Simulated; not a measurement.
fac-VBr3(py)3 (C₁₅H₁₅Br₃N₃V), relaxed as a triplet with UKS PBE-D4/def2-SVP, starting from the GFN2-xTB geometry. Force threshold 0.03 eV/Å.

Single mean-field runs in def2-SVP are fitted with def2-universal-jkfit.

Start:

```xyz
37

V    -1.197    1.027   -0.981
Br   -3.389    0.174   -1.223
N     0.668    1.228   -0.470
C     1.376    0.305    0.194
C     2.712    0.447    0.506
C     3.380    1.601    0.119
C     2.651    2.566   -0.564
C     1.315    2.344   -0.832
H     0.845   -0.590    0.498
H     3.220   -0.338    1.045
H     4.425    1.743    0.344
H     3.110    3.487   -0.887
H     0.742    3.096   -1.359
Br   -1.899    3.165   -0.145
N    -0.420   -0.904   -1.737
C    -0.944   -2.079   -1.401
C    -0.454   -3.289   -1.862
C     0.634   -3.289   -2.720
C     1.183   -2.067   -3.072
C     0.627   -0.908   -2.560
H    -1.805   -2.060   -0.748
H    -0.928   -4.209   -1.558
H     1.038   -4.213   -3.106
H     2.025   -2.004   -3.743
H     1.036    0.053   -2.845
Br   -1.071    1.857   -3.222
N    -1.366    0.366    1.386
C    -0.820    1.192    2.274
C    -1.089    1.134    3.631
C    -1.973    0.175    4.096
C    -2.542   -0.690    3.177
C    -2.209   -0.554    1.839
H    -0.144    1.948    1.893
H    -0.622    1.838    4.301
H    -2.217    0.108    5.146
H    -3.241   -1.452    3.482
H    -2.660   -1.207    1.104
```

```tsv
step	energy (eV)	largest force component (eV/Å)	SCF passes
1	-255997.0663	1.473	31
2	-255997.5331	0.812	38
3	-255997.6504	0.420	38
4	-255997.6759	0.201	38
5	-255997.6875	0.070	31
6	-255997.6952	0.076	32
7	-255997.7000	0.117	31
8	-255997.7014	0.078	32
9	-255997.7023	0.033	32
10	-255997.7026	0.014	31
```

Force components are those of the run's own axes.

End:

| atom | x (Å) | y (Å) | z (Å) |
| --- | --- | --- | --- |
| V1 | -1.332 | 1.076 | -0.978 |
| Br2 | -3.570 | 0.185 | -1.355 |
| N3 | 0.744 | 1.326 | -0.439 |
| C4 | 1.453 | 0.391 | 0.237 |
| C5 | 2.800 | 0.555 | 0.569 |
| C6 | 3.454 | 1.737 | 0.189 |
| C7 | 2.721 | 2.708 | -0.509 |
| C8 | 1.375 | 2.472 | -0.806 |
| H9 | 0.909 | -0.522 | 0.519 |
| H10 | 3.324 | -0.240 | 1.118 |
| H11 | 4.515 | 1.898 | 0.433 |
| H12 | 3.183 | 3.653 | -0.830 |
| H13 | 0.759 | 3.202 | -1.352 |
| Br14 | -1.884 | 3.341 | -0.222 |
| N15 | -0.549 | -0.912 | -1.654 |
| C16 | -1.112 | -2.088 | -1.298 |
| C17 | -0.600 | -3.330 | -1.691 |
| C18 | 0.544 | -3.369 | -2.499 |
| C19 | 1.124 | -2.152 | -2.884 |
| C20 | 0.552 | -0.954 | -2.443 |
| H21 | -2.033 | -2.022 | -0.703 |
| H22 | -1.109 | -4.250 | -1.371 |
| H23 | 0.969 | -4.328 | -2.833 |
| H24 | 2.012 | -2.118 | -3.531 |
| H25 | 0.951 | 0.023 | -2.756 |
| Br26 | -0.894 | 1.876 | -3.262 |
| N27 | -1.535 | 0.495 | 1.181 |
| C28 | -0.879 | 1.233 | 2.109 |
| C29 | -0.943 | 0.966 | 3.480 |
| C30 | -1.726 | -0.106 | 3.932 |
| C31 | -2.429 | -0.856 | 2.980 |
| C32 | -2.309 | -0.521 | 1.626 |
| H33 | -0.315 | 2.096 | 1.727 |
| H34 | -0.390 | 1.608 | 4.180 |
| H35 | -1.800 | -0.340 | 5.005 |
| H36 | -3.082 | -1.690 | 3.273 |
| H37 | -2.897 | -1.044 | 0.857 |

By distances, no bond broke or formed. The bond that changes most is V1–N27, from 2.46 to 2.25 Å (atoms count from 1).

No frequencies were taken in this run, so the end may be a saddle point.

Hardware: 2 threads of AMD EPYC 7R13 on a shared host and a share (18 GiB) of an NVIDIA H100 80GB HBM3. Wall time 62 s.
